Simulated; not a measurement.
Q: Isoelectronic series with 49 electrons, each ion in its NIST ground configuration. Calculated with a radial shooting solver on a logarithmic mesh with Libxc functionals: Dirac Kohn-Sham, BLYP, spin-unpolarised, spherical densities, finite nucleus; open shells fill j = l - 1/2 first; Fermi nuclear charge, rms radius of each element as measured or else 0.836 A^(1/3) + 0.57 fm. Total energies (hartree) and orbital eigenvalues (Ry):

ion,configuration,E (hartree),4d5/2,4d3/2,4p3/2,4p1/2
In,[Kr] 4d10 5s2 5p1,-5883.69457,-1.31552,-1.37880,-5.55726,-6.04831
Te3+,[Kr] 4d10 5s2 5p1,-6795.28449,-5.23832,-5.34743,-10.41423,-11.13178
Cs6+,[Kr] 4d10 5s2 5p1,-7782.2149,-10.66922,-10.84111,-16.81551,-17.83749
Ce9+,[Kr] 4d10 5s2 5p1,-8845.5651,-17.40103,-17.65589,-24.54557,-25.96446
Pm12+,[Kr] 4d10 4f1 5s2,-9987.2827,-24.71078,-25.06509,-32.84786,-34.74884
Gd15+,[Kr] 4d10 4f3,-11209.3318,-32.39220,-32.86127,-41.53206,-44.00000
Ho18+,[Kr] 4d10 4f3,-12514.4167,-42.39711,-43.02549,-52.64677,-55.87225
Yb21+,[Kr] 4d10 4f3,-13903.4729,-53.58777,-54.41163,-64.99298,-69.14946
Ta24+,[Kr] 4d10 4f3,-15378.8995,-65.94853,-67.00900,-78.55928,-83.84843
Au30+,[Kr] 4d10 4f3,-18599.6436,-94.14729,-95.82611,-109.3410,-117.6340
Pb33+,[Kr] 4d10 4f3,-20351.2324,-109.9764,-112.0489,-126.5603,-136.8034
At36+,[Kr] 4d10 4f3,-22201.9108,-126.9558,-129.4868,-145.0048,-157.5595

Estimate the row of Os27+ ([Kr] 4d10 4f3).

A: E (hartree) -16943.2829; 4d5/2 -79.47022; 4d3/2 -80.81378; 4p3/2 -93.34180; 4p1/2 -99.99750.

Cost: 13 timed runs behind this needed 0.12 to 0.14 s of wall time each (median 0.12 s), on one thread (processor not recorded).
